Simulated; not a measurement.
A made-up structure of C3H5B, singlet:

| atom | x (Å) | y (Å) | z (Å) |
| --- | --- | --- | --- |
| B1 | 0.2918 | -0.3275 | -0.4848 |
| C2 | -0.3989 | 0.9054 | -1.1506 |
| C3 | 0.1615 | -0.4882 | 0.9484 |
| C4 | 0.0424 | -0.6045 | 2.1373 |
| H5 | -0.3014 | 1.0178 | -2.2001 |
| H6 | -0.9507 | 1.6171 | -0.5916 |
| H7 | 1.4005 | -0.2921 | -0.7880 |
| H8 | -0.0947 | -1.2620 | -1.0325 |
| H9 | -0.0629 | -0.7083 | 3.1909 |

It is relaxed with PBE-D4/def2-SVP and then PBE0-D4/def2-TZVP. Atoms count as bonded within 1.22 times the sum of their covalent radii (H–H: 0.88 Å). The end point is not checked to be a true minimum.

Q: Does its bonding change? (Judge from chemistry; the calculation decides.)

A: Computed: Yes. Formed: H7–H8; broken: none.

Where it ends: The first stage lowers the energy by 1.02 eV in 12 steps. It ends as C₃H₅B ([CH][C][B]1([CH2])[H][H]1):
B1  (0.081, -0.044, -0.322)
C2  (-0.421, 0.954, -1.210)
C3  (0.076, -0.406, 1.145)
C4  (0.071, -0.694, 2.317)
H5  (-0.230, 0.929, -2.278)
H6  (-1.020, 1.798, -0.882)
H7  (1.098, -0.634, -0.988)
H8  (0.371, -1.105, -1.107)
H9  (0.062, -0.942, 3.353)
(Å)

Labels in which every atom is bracketed show which atoms are joined, not bond orders.

For scale, one of the runs: PBE0-D4/def2-TZVP relaxation, 154 basis functions, launched by `dft run in.yaml --threads 2 --pin off --events-out ev --progress --plain --max-ram 4352MiB`. The run took about 32 s on 2 CPU threads of an Intel Xeon Platinum 8259CL (shared host).
